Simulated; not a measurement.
Reactions of C2H6SiZn (`C=[CH][Zn][SiH3]`).

Calculated with an electronic-structure code (gas phase, PBE0-D4/def2-TZVP geometries, no zero-point term in ΔE). CBS: MP2 limit from def2 TZ/QZ plus the TZ coupled-cluster correction, frozen cores. This one scheme is used for every species, atoms too. For atomizations the MP2-based limit and the directly extrapolated one differ by several kJ/mol either way, and by 10 to 25 for some Ge, Se and Sn compounds, so smaller differences from it don't rank the levels. Open shells (•) are unrestricted, without spin–orbit coupling. Spin–orbit coupling would lower the free atoms: a little for C, Si. Scalar relativity is left out up to krypton. One conformer a species, not always the lowest.

Task: Order these by ΔE at CCSD(T)/CBS, lowest first. (An estimate is asked.)
A. `C=[CH][Zn][SiH3]` + `C=C(N)CN` → `N[CH2][Zn][SiH3]` + `C=CC(=C)N`
B. `C=[CH][Zn][SiH3]` + H₂ → `C=[CH][ZnH]` + SiH₄
C. `C=[CH][Zn][SiH3]` + `CB(O)S` → `CB(S)O[SiH3]` + `C=[CH][ZnH]`
D. `C=[CH][Zn][SiH3]` + `CN([SiH2]O)[SiH2]Cl` → `O[SiH2][Zn][SiH3]` + `C=CN(C)[SiH2]Cl`
E. `C=[CH][Zn][SiH3]` + `BO` → `B[O][Zn][SiH3]` + ethylene
F. `C=[CH][Zn][SiH3]` + H₂O → `[OH][Zn][SiH3]` + ethylene
G. `C=[CH][Zn][SiH3]` → `C[CH]1[SiH2][Zn]1`
H. `C=[CH][Zn][SiH3]` → 2 C• + 6 H• + Si• + Zn (atom)

Result: E (-0.81 eV), F (-0.71 eV), C (-0.60 eV), B (+0.08 eV), A (+0.24 eV), D (+0.80 eV), G (+1.56 eV), H (+33.30 eV).

Largest T1 diagnostic: 0.019, for `C[CH]1[SiH2][Zn]1`.

Wall times of runs on species here: PBE0-D4/def2-TZVP vibrational analysis (15 runs), 0.15 s to 3.1 min each. They ran on 2 to 4 threads of various AMD EPYC and Arm Neoverse processors (where recorded), plus one NVIDIA H100 GPU for one of the runs. Some shared hosts and GPUs; development build.
